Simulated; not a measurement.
Task: Name a neutral molecule of B, C, N, O and H with size of the dipole moment (PBE/def2-TZVPP) between 1.40 and 1.70 D and HOMO–LUMO gap (PBE0/def2-TZVPP) between 6.70 and 7.00 eV (PBE0-D4/def2-TZVP geometry).

Result: `BNCOC=C` (1.57 D, 6.84 eV). Other molecules can fit too; these were computed, each in one conformer that needn't be the lowest.

Wall times of runs on this molecule (14 atoms): PBE0-D4/def2-TZVPP single point, 2.5 s; PBE0-D4/def2-TZVP relaxation, 20 s. They ran on 4 threads of Intel Xeon Platinum 8488C. The hosts were shared, and the program was a development build.
